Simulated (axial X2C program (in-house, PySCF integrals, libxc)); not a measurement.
## BrEsBr: the levels of the configuration f10 s1

Computed with an in-house all-electron X2C program for linear molecules (integrals from PySCF): two-component X2C with atomic mean-field Coulomb and Gaunt terms, basis Br dyall-v3z, Es dyall-v3z (cores contracted in-house). Orbitals come from Hartree–Fock averaged over the configuration Es f10 s1; CI then distributes these electrons over the f, s shells of Es.

Br–Es–Br held linear, both bonds 2.704 Å (near the minimum of the configuration average).

Active spinors (ω > 0):

```tsv
shell	ω	ε (eV)	character
f	5/2	-13.74	100% Es f
f	3/2	-13.57	100% Es f
f	1/2	-13.36	99% Es f
f	7/2	-11.93	100% Es f
f	5/2	-11.80	100% Es f
f	3/2	-11.65	99% Es f
f	1/2	-11.50	98% Es f
s	1/2	-3.79	60% Es s, 36% Es d
```

Lowest levels of this model:

```json
{"Ω": "17/2", "energy (cm⁻¹)": "0", "g∥": "21.63", "configuration": "100% f10 s1"}
{"Ω": "15/2", "energy (cm⁻¹)": "595", "g∥": "18.84", "configuration": "100% f10 s1"}
{"Ω": "13/2", "energy (cm⁻¹)": "874", "g∥": "16.37", "configuration": "100% f10 s1"}
{"Ω": "11/2", "energy (cm⁻¹)": "961", "g∥": "13.91", "configuration": "100% f10 s1"}
{"Ω": "9/2", "energy (cm⁻¹)": "1003", "g∥": "11.40", "configuration": "100% f10 s1"}
{"Ω": "7/2", "energy (cm⁻¹)": "1058", "g∥": "8.84", "configuration": "100% f10 s1"}
{"Ω": "5/2", "energy (cm⁻¹)": "1132", "g∥": "6.28", "configuration": "100% f10 s1"}
{"Ω": "3/2", "energy (cm⁻¹)": "1204", "g∥": "3.74", "configuration": "100% f10 s1"}
{"Ω": "1/2", "energy (cm⁻¹)": "1249", "g∥": "1.24", "configuration": "100% f10 s1"}
{"Ω": "15/2", "energy (cm⁻¹)": "3035", "g∥": "17.93", "configuration": "100% f10 s1"}
{"Ω": "13/2", "energy (cm⁻¹)": "3223", "g∥": "15.40", "configuration": "100% f10 s1"}
{"Ω": "11/2", "energy (cm⁻¹)": "3343", "g∥": "12.99", "configuration": "100% f10 s1"}
{"Ω": "9/2", "energy (cm⁻¹)": "3442", "g∥": "10.62", "configuration": "100% f10 s1"}
{"Ω": "7/2", "energy (cm⁻¹)": "3548", "g∥": "8.26", "configuration": "100% f10 s1"}
{"Ω": "5/2", "energy (cm⁻¹)": "3654", "g∥": "5.89", "configuration": "100% f10 s1"}
{"Ω": "3/2", "energy (cm⁻¹)": "3739", "g∥": "3.53", "configuration": "100% f10 s1"}
{"Ω": "1/2", "energy (cm⁻¹)": "3785", "g∥": "1.18", "configuration": "100% f10 s1"}
{"Ω": "15/2", "energy (cm⁻¹)": "11106", "g∥": "18.27", "configuration": "100% f10 s1"}
{"Ω": "13/2", "energy (cm⁻¹)": "11402", "g∥": "15.27", "configuration": "100% f10 s1"}
{"Ω": "11/2", "energy (cm⁻¹)": "11664", "g∥": "12.83", "configuration": "100% f10 s1"}
{"Ω": "9/2", "energy (cm⁻¹)": "11822", "g∥": "10.75", "configuration": "100% f10 s1"}
{"Ω": "7/2", "energy (cm⁻¹)": "11918", "g∥": "8.42", "configuration": "100% f10 s1"}
{"Ω": "5/2", "energy (cm⁻¹)": "12000", "g∥": "5.96", "configuration": "100% f10 s1"}
{"Ω": "3/2", "energy (cm⁻¹)": "12065", "g∥": "3.54", "configuration": "100% f10 s1"}
{"Ω": "1/2", "energy (cm⁻¹)": "12099", "g∥": "1.17", "configuration": "100% f10 s1"}
{"Ω": "13/2", "energy (cm⁻¹)": "12351", "g∥": "15.24", "configuration": "100% f10 s1"}
{"Ω": "11/2", "energy (cm⁻¹)": "12370", "g∥": "12.73", "configuration": "100% f10 s1"}
{"Ω": "9/2", "energy (cm⁻¹)": "12619", "g∥": "10.07", "configuration": "100% f10 s1"}
{"Ω": "7/2", "energy (cm⁻¹)": "12850", "g∥": "7.82", "configuration": "100% f10 s1"}
{"Ω": "5/2", "energy (cm⁻¹)": "12962", "g∥": "5.64", "configuration": "100% f10 s1"}
```

g∥ is the magnitude of 2⟨Lz + ge Sz⟩ for the +Ω component.

From Ω and g∥ of the lowest level, whose 2⟨Lz + ge Sz⟩ is positive, find ⟨Sz⟩ and ⟨Lz⟩ (ge = 2.0023).

Ω = ⟨Lz⟩ + ⟨Sz⟩ = 17/2 and ⟨Lz⟩ + ge⟨Sz⟩ = 10.815, so ⟨Sz⟩ = 2.31 and ⟨Lz⟩ = 6.19.

Occupations of the active spinors in the lowest level by ω, shell by shell in order of energy: -7/2: 0.00; -5/2: 0.97 0.03; -3/2: 0.93 0.07; -1/2: 0.88 0.12 0.00; 1/2: 1.00 1.00 1.00; 3/2: 1.00 1.00; 5/2: 1.00 1.00; 7/2: 1.00. The leading determinant has weight 0.79 among 34.

This point took 20 s on 1 thread of Arm Neoverse N1 (shared host).

There is no dynamic correlation: spin–orbit spacings and, for f shells, spacings inside one term are the most reliable numbers, splittings between terms come out too wide, and energies between configurations are not reliable, so the lowest level need not be the ground state of the molecule. At most 4 roots were kept for each Ω > 0 (twice that for Ω = 0) within 2.2 eV of the lowest, so higher up levels can be missing between those listed; levels with Ω > 0 are doubly degenerate and listed once, Ω = 0 levels singly. The molecule was held linear; bending was not examined.
